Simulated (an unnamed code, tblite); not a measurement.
Removing an electron: SiHMe2I (C₂H₇ISi). The state is a singlet with charge 0. Geometry: PBE-D4/def2-SVP. The unnamed code, gas phase; energy differences of separate SCF runs; the oxidised species was run as a doublet alone.

```
atom   x (Å)   y (Å)   z (Å)
 Si1   0.315   0.524   0.275
  H2   0.057   1.469   1.417
  C3  -1.021   0.689  -1.041
  H4  -1.088   1.730  -1.412
  H5  -2.006   0.405  -0.614
  H6  -0.807   0.025  -1.902
  C7   0.492  -1.243   0.901
  H8   1.297  -1.319   1.658
  H9   0.733  -1.932   0.066
 H10  -0.460  -1.575   1.367
 I11   2.488   1.229  -0.715
```

In the def2 sets I takes a core potential; there is no spin–orbit coupling. The xTB rows come from tblite. HOMO above LUMO, or a gap near zero within one spin, warns that the state may not be the lowest or that an electron is smeared out.

```csv
level,−HOMO (eV),vertical IE (eV),−LUMO (eV),HOMO–LUMO gap (eV),remarks
GFN1-xTB,11.27,14.22,4.98,6.29,–
GFN2-xTB,11.04,13.85,5.46,5.58,–
PBE-D4/def2-TZVP,6.25,9.26,1.07,5.17,gap within one spin near zero (+1 doublet)
r2SCAN-D4/def2-TZVP,6.54,9.39,0.75,5.79,–
PBE0-D4/def2-TZVP,7.38,9.47,0.21,7.16,–
```

  Raw xTB energy differences between charge states are shifted by several eV; the methods need an empirical correction for them.

Run times on Arm Neoverse V1, for example: r2SCAN-D4/def2-TZVP single point in the unnamed code (2 runs), 3.7 to 16 s each on 4 threads. The hosts were shared with other jobs. The unnamed code was a development build.
